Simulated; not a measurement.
A set of 12 reactions (hydrogenolysis), with CCSD(T)/CBS values in kJ/mol:

```tsv
reaction	ΔE
`B[C](=C)[SnH3]` + H₂ → `C=[CH][SnH3]` + BH₃	12.6
`C=[N][AlH][SiH3]` + H₂ → `C=[N][AlH2]` + SiH₄	-10.5
`COC(C)OC` + H₂ → `CCOC` + CH₃OH	-53.6
`F[C@H]1O[C@H]1[SiH3]` + H₂ → `[SiH3]C1CO1` + H–F	-76.7
`CC[C@@H](C)[C@H](C)CC` + H₂ → `CCCC(C)CC` + CH₄	-68.0
`CO[Si@H](O)C[Si@@H](Cl)OC` + H₂ → `CO[SiH](C)O` + `CO[SiH2]Cl`	3.8
`O[SiH](F)I` + H₂ → `O[SiH2]I` + H–F	129.8
`CO[Si](N)(O)[SiH3]` + H₂ → `CO[SiH](O)[SiH3]` + NH₃	52.9
`BO[SiH2]C#C` + H₂ → `BO[SiH3]` + `C#C`	22.4
`F[CH](F)[AlH][SiH3]` + H₂ → `F[CH](F)[AlH2]` + SiH₄	-14.2
`C=C=C([SiH3])CCl` + H₂ → `C=C=CCCl` + SiH₄	-10.5
`CC[C@@H](C)[C@H](C)CC` + H₂ → `CCCC` + `CCCC`	-56.8
```

Isolated molecules relaxed with PBE0-D4/def2-TZVP; ΔE leaves out vibrations. CCSD(T)/CBS is the MP2 limit (def2-TZVPP, def2-QZVPP) plus CCSD(T) − MP2 in def2-TZVPP, frozen cores. This one scheme is used for every species. Functionals use def2-TZVPP. def2 core potentials past Kr. For I, Sn outer-core shells are correlated without core-valence functions, which leaves a few kJ/mol of doubt a bond. Each species was taken in one conformer, which may not be the lowest. Close contacts that the SMILES don't draw, and that count in the energies: Al···F 1.99 Å in `F[CH](F)[AlH][SiH3]`; Al···F 1.96 Å in `F[CH](F)[AlH2]`.

(1) Give the mean, mean absolute and largest difference (level minus CCSD(T)/CBS, kJ/mol) for: r2SCAN-D4, PBE0-D4, ωB97X-V, ωB97M-V, B2PLYP, r2SCAN, PBE0, HF/def2-TZVPP, MP2/def2-TZVPP, CCSD/def2-TZVPP, CCSD(T)/def2-TZVPP, HF/def2-QZVPP, MP2/def2-QZVPP, CCSD/CBS(def2). (An estimate is asked.)

The largest T1 diagnostic in the set is 0.015, for `C=[N][AlH][SiH3]` (customary mark 0.02).

CCSD(T)/CBS is a level of theory with its own doubt, and the functionals carry their triple-zeta basis error, so these figures describe this set and don't rank the functionals.

Results:

(1) Computed: 
| level | mean | mean absolute | largest |
| --- | --- | --- | --- |
| r2SCAN-D4 | 4.5 | 6.4 | 19.5 |
| PBE0-D4 | 0.5 | 4.5 | 9.2 |
| ωB97X-V | -1.0 | 4.7 | 15.8 |
| ωB97M-V | -0.2 | 4.2 | 13.6 |
| B2PLYP | -6.6 | 8.5 | -21.8 |
| r2SCAN | 2.2 | 6.4 | 19.2 |
| PBE0 | -6.3 | 9.3 | -25.0 |
| HF/def2-TZVPP | -24.6 | 25.3 | -54.0 |
| MP2/def2-TZVPP | 3.0 | 4.6 | 7.8 |
| CCSD/def2-TZVPP | -6.1 | 6.3 | -9.5 |
| CCSD(T)/def2-TZVPP | -0.9 | 2.1 | 4.6 |
| HF/def2-QZVPP | -24.7 | 25.3 | -54.2 |
| MP2/def2-QZVPP | 3.5 | 5.1 | 9.6 |
| CCSD/CBS(def2) | -5.2 | 5.2 | -9.2 |

Wall times of runs on species here (2 to 26 atoms): PBE0-D4/def2-TZVPP single point (32 runs), 0.05 to 14 s each on 2 to 6 threads, plus one NVIDIA H100 GPU for 7 of the runs; wB97X-V/def2-TZVPP single point (32 runs), 0.15 to 16 s each on 2 to 6 threads, plus one NVIDIA H100 GPU for 7 of the runs; MP2/def2-QZVPP single point (24 runs), 3.5 to 48 s each on 2 to 6 threads, plus one NVIDIA H100 GPU for 8 of the runs; PBE0-D4/def2-TZVP vibrational analysis (22 runs), 0.15 s to 5.2 min each on 2 to 4 threads, plus one NVIDIA H100 GPU for one of the runs. They ran on various AMD EPYC, Arm Neoverse and Intel Xeon processors (where recorded). Some hosts and some GPUs were shared, and the program was a development build.
